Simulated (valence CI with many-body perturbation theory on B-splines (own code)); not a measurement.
**Ts LXVIII: calculated level list**

Calculated by valence CI with perturbative core correlation (CI+MBPT): four valence electrons over a frozen Dirac-Fock core [Kr] 4d10, a basis of 8 s, 8 p, 9 d, 9 f, 6 g, 3 h, 2 i functions for each j, with the one-electron correlation potential Σ1 (screened to all orders), the two-electron term Σ2, the three-electron term Σ3, Breit, model QED; selected single and double excitations, second order for the rest, scaled by the run's own slope (own B-spline code, finite nucleus).

No measured spectrum was set against this ion. As an estimate, large intervals hold to a few tenths of a per cent, small ones and those within an open d or f shell to about a per cent. Only levels of the ground parity were solved; by the run's estimate the other parity begins above the list, which can be wrong where configurations are misplaced. The start configuration was taken from a lighter ion of the sequence.

Levels 46 to 62 of 62, with energies above the lowest level, (4f5/2^4) J=4. "Leading %" is the weight of the configuration and term that name the level; weights of strongly mixed levels are sums over their largest components and can fall short. In the jj column 3d3/2^4 stands for four electrons in 3d with j = 3/2. Lifetimes count E1, E2, E3, M1 and M2 decay at the calculated energies, and are blank where another channel may lead or the interval is too uncertain; long ones can be off by a factor of two.

| No. | Configuration | Term | J | E (eV) | Leading % | g | Lifetime | Leading jj |
| --- | --- | --- | --- | --- | --- | --- | --- | --- |
| 46 | 4f⁴ | ⁵D | 2 | 128.14 | 57 | 1.301 | 387 ns | 4f5/2^2 4f7/2^2 (98 %) |
| 47 | 4f⁴ | ³H | 5 | 129.04 | 30 | 1.104 | 845 ns | 4f5/2^2 4f7/2^2 (95 %) |
| 48 | 4f⁴ | ³F | 3 | 129.05 | 46 | 1.077 | 686 ns | 4f5/2^2 4f7/2^2 (97 %) |
| 49 | 4f⁴ | ³G | 4 | 129.16 | 50 | 0.976 | 1.07 μs | 4f5/2^2 4f7/2^2 (99 %) |
| 50 | 4f⁴ | ¹L | 8 | 129.75 | 54 | 1.038 |  | 4f5/2^2 4f7/2^2 (100 %) |
| 51 | 4f⁴ | ³G | 3 | 130.33 | 34 | 1.032 | 1.31 μs | 4f5/2^2 4f7/2^2 (97 %) |
| 52 | 4f⁴ | ³K | 7 | 132.00 | 52 | 1.061 | 1.18 μs | 4f5/2^2 4f7/2^2 (100 %) |
| 53 | 4f⁴ | ⁵D | 0 | 132.14 | 58 |  | 266 ns | 4f5/2^2 4f7/2^2 (98 %) |
| 54 | 4f⁴ | ³H | 5 | 135.83 | 39 | 0.985 | 934 ns | 4f5/2^2 4f7/2^2 (97 %) |
| 55 | 4f⁴ | ¹I | 6 | 136.62 | 51 | 1.019 |  | 4f5/2^2 4f7/2^2 (98 %) |
| 56 | 4f⁴ | ³G | 3 | 137.07 | 45 | 0.993 | 581 ns | 4f5/2^2 4f7/2^2 (98 %) |
| 57 | 4f⁴ | ³G | 4 | 138.23 | 29 | 1.032 | 1.16 μs | 4f5/2^2 4f7/2^2 (98 %) |
| 58 | 4f⁴ | ³P | 2 | 138.35 | 32 | 1.083 |  | 4f5/2^2 4f7/2^2 (97 %) |
| 59 | 4f⁴ | ³P | 1 | 141.20 | 44 | 1.053 | 526 ns | 4f5/2^2 4f7/2^2 (97 %) |
| 60 | 4f⁴ | ³H | 4 | 146.57 | 49 | 0.949 | 579 ns | 4f5/2^2 4f7/2^2 (95 %) |
| 61 | 4f⁴ | ³F | 2 | 148.46 | 55 | 0.978 | 429 ns | 4f5/2^2 4f7/2^2 (96 %) |
| 62 | 4f⁴ | ³H | 6 | 150.43 | 69 | 1.122 | 1.15 μs | 4f5/2^2 4f7/2^2 (97 %) |

Where two levels of one J and parity lie close, their mixing, g and order are uncertain.

Time and hardware: the calculation behind this took 3.5 min (wall time) on one thread of Intel Xeon at 2.3 GHz. The host was shared, so the time is rough.
